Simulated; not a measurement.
Values are calculated unless marked as measured or tabulated.
Initial-state core-level shifts of the seaborgium ion Sg+ when its valence configuration changes from [Rn] 5f14 6d3 7s2. Code: a radial shooting solver on a logarithmic mesh with Libxc functionals. Model: Dirac Kohn-Sham, PBE, spin-unpolarised, spherical densities, finite nucleus; open shells are shared between the two j in proportion to 2j + 1; Fermi nuclear charge, rms radius 5.97 fm (estimated from 0.836 A^(1/3) + 0.57 fm). Shifts are changes of the shell-averaged eigenvalues in eV (positive: less bound); the change of the density at the nucleus, which sets a Mossbauer isomer shift, is in e/bohr^3, on a base of 2.053e+07.

valence                    3d       4s       5p      6p  density at nucleus
5f14 6d3 7p2           -3.564   -3.574   -3.567  -3.460               -1579
5f12 6d5 7s2          -16.186  -15.919  -14.606  -6.050               +1153
5f11 6d6 7s2          -24.623  -24.173  -22.029  -8.932               +1748
5f14 6d2 7s2 7p1       -3.597   -3.581   -3.579  -3.346                +221
5f13 6d4 7s2           -7.978   -7.861   -7.262  -3.080                +570
5f12 6d5 7s1 7p1      -18.015  -17.754  -16.437  -7.839                +296
5f14 6d3 7s1 7p1       -1.820   -1.824   -1.821  -1.771                -757
5f13.5 6d3 7s2 7p0.5   -5.778   -5.715   -5.428  -3.247                +395
5f13 6d3 7s2 7p1      -11.704  -11.568  -10.958  -6.512                +806

Cost: 10 timed runs behind this took 0.21 to 0.24 s of wall time each (median 0.23 s), on one thread (processor not recorded).
